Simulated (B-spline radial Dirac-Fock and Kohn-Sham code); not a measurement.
## What relativity does to the binding energies of Pa⁶¹⁺

System: Pa⁶¹⁺, configuration [Ar] 3d10 4s2.

Both columns are ΔSCF binding energies of the configuration average from an atomic code on a B-spline grid: non-relativistic Hartree-Fock with a point nucleus, and Dirac-Fock with a finite nucleus and the Coulomb interaction alone, averaged over the two j levels with weights 2j+1.

```csv
shell,Hartree-Fock (eV),Dirac-Fock (eV),shift (eV),shift (%)
1s,102505.0,117127.2,+14622.12,+14.26
2s,20860.4,24951.3,+4090.90,+19.61
2p,20283.3,21738.0,+1454.64,+7.17
3s,7780.0,8917.2,+1137.25,+14.62
3p,7507.7,7981.0,+473.32,+6.30
3d,7026.5,7056.6,+30.16,+0.43
4s,3955.2,4378.1,+422.97,+10.69
```

Relativity binds 1s, 2s, 2p, 3s, 3p, 3d, 4s more strongly, among those listed most of all 2s in relative terms.

Values without a named source are computed, but for edge energies of neutral atoms, which are taken from tables.
